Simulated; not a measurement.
Reactions of `NB(N)Cl`.

Program: an electronic-structure code. Geometries: PBE0-D4/def2-TZVP. ΔE: electronic, gas phase. CCSD(T)/CBS is the MP2 limit (def2-TZVPP, def2-QZVPP) plus CCSD(T) − MP2 in def2-TZVPP, frozen cores. This one scheme is used for every species. Functionals use def2-TZVPP. def2 core potentials past Kr. For Br, Cd, Ge, Te, Y outer-core shells are correlated without core-valence functions, which leaves a few kJ/mol of doubt a bond. Scalar relativity is left out up to krypton. One conformer a species, not always the lowest.

| reaction | HF/CBS(def2) (kJ/mol) | MP2/CBS(def2) (kJ/mol) | ωB97X-V (kJ/mol) | CCSD(T)/CBS(def2) (kJ/mol) |
| --- | --- | --- | --- | --- |
| `NB(N)Cl` + `O[SiH](O)[O][GeH3]` → `NB(Cl)[O][GeH3]` + `N[SiH](O)O` | 47 | 42 | 41 | 40 |
| `NB(N)Cl` + `CCC(C)=O` → `CCB(N)N` + `CC(=O)Cl` | 116 | 97 | 98 | 97 |
| `NB(N)Cl` + `[NH2][Y]([F])[Cl]` → `NB(N)N` + `[F][Y]([Cl])[Cl]` | -126 | -101 | -101 | -103 |
| `NB(N)Cl` + `[NH2][Cd][F]` → `NB(F)Cl` + `[NH2][Cd][NH2]` | 22 | 6 | 15 | 11 |
| `NB(N)Cl` + `C=N[SiH2]O[SiH3]` → `NB(Cl)O[SiH3]` + `C=N[SiH2]N` | 46 | 43 | 41 | 41 |
| `NB(N)Cl` + `CB(O)CO` → `NB(Cl)CO` + `CB(N)O` | -26 | -30 | -28 | -30 |
| `NB(N)Cl` + `CC(F)[TeH]` → `CB(N)Cl` + `NC(F)[TeH]` | 106 | 100 | 93 | 98 |
| `NB(N)Cl` + `O=COC=S` → `NB(Cl)OC=S` + `NC=O` | -44 | -41 | -42 | -39 |
| `NB(N)Cl` + `[AlH2][O]C=S` → `NB(Cl)OC=S` + `[NH2][AlH2]` | 37 | 29 | 28 | 27 |
| `NB(N)Cl` + `[ZnH][Br]` → `NB(Cl)Br` + `[NH2][ZnH]` | 203 | 150 | 162 | 158 |

Largest T1 diagnostic: 0.018, for `O=COC=S`.

Wall-clock times of runs on species here (3 to 14 atoms): PBE0-D4/def2-TZVPP single point (30 runs), 0.3 to 6 s each; PBE0-D4/def2-TZVP vibrational analysis (25 runs), 7 s to 2.9 min each. They ran on 2 to 4 threads of various AMD EPYC, Arm Neoverse and Intel Xeon processors (where recorded). Some hosts were shared, so the times are rough. The program was a development build.
